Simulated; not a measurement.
The numbers below are computed, except where a source is named.
All-electron atom: Nb in [Ar] 3d10 4s2 4p5 4d4 5s1 5p1 (not the ground configuration). Level of theory: scalar-relativistic Kohn-Sham, SOGGA, spin-unpolarised, spherical densities, finite nucleus; Fermi nuclear charge, rms radius 4.324 fm (a radial shooting solver on a logarithmic mesh with Libxc functionals).

Normalised radial functions P(r) = r R(r), r in bohr:

r             3d       4p       5p
0.003014  0.0000   0.0032   0.0008
0.004718  0.0002   0.0072   0.0018
0.007384  0.0006   0.0159   0.0039
0.01165   0.0022   0.0351   0.0087
0.01824   0.0076   0.0729   0.0181
0.02854   0.0249   0.1407   0.0348
0.04503   0.0783   0.2413   0.0597
0.07048   0.2179   0.3273   0.0809
0.1103    0.5218   0.2754   0.0677
0.1741    1.0198  -0.0529  -0.0142
0.2724    1.4668  -0.4666  -0.1155
0.4264    1.4334  -0.3721  -0.0854
0.6727    0.8374   0.4237   0.1165
1.053     0.2521   0.9951   0.2084
1.648     0.0294   0.7063  -0.0335
2.6       0.0008   0.1978  -0.3898
4.07      0.0000   0.0197  -0.5017
6.37      0.0000   0.0004  -0.3173
10.05     0.0000   0.0000  -0.0984
15.73     0.0000   0.0000  -0.0119

3d: eigenvalue -203.05 eV, 0 radial nodes, <r> = 0.433 bohr, 90 % of the charge inside 0.694 bohr. 4p: eigenvalue -39.603 eV, 2 radial nodes at r = 0.165, 0.543 bohr, <r> = 1.28 bohr, 90 % of the charge inside 1.90 bohr. 5p: eigenvalue -2.022 eV, 3 radial nodes at r = 0.164, 0.530, 1.58 bohr, <r> = 4.66 bohr, 90 % of the charge inside 7.14 bohr.

Time and hardware: the calculation behind this took 0.13 s of wall time on one thread (processor not recorded).
